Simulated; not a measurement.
The structure below was handed to an optimiser as a first guess. Hydrogen selenide (intended: SMILES [SeH2]), every atom displaced at random, sigma 0.40 A.

```xyz
3

Se    -0.0666     0.4556    -0.1095
H     -1.4116    -0.3922    -0.0210
H      1.4782    -0.0634     0.1305
```
Charge 0, spin multiplicity 1.

The numbers are results of frozen-core CCSD(T)/def2-TZVP, restricted as run, not measurements.

After 6 energy evaluations the energy has fallen by 28.1 kcal/mol and the intended bonds are there. The end point (C2v): minimum.

Final geometry:
```xyz
3

Se    -0.0702     0.6604    -0.1566
H     -1.0062    -0.4536     0.0249
H      1.0764    -0.2068     0.1318
```

Bonds are judged by distance (1.2 times the sum of covalent radii, 1.32 for bridging hydrogen, 1.5 where pieces are held stiffly; atoms across a flat four-ring of two O, N, S or halogen bridges, and doubly bridged s-block atoms, are not joined).
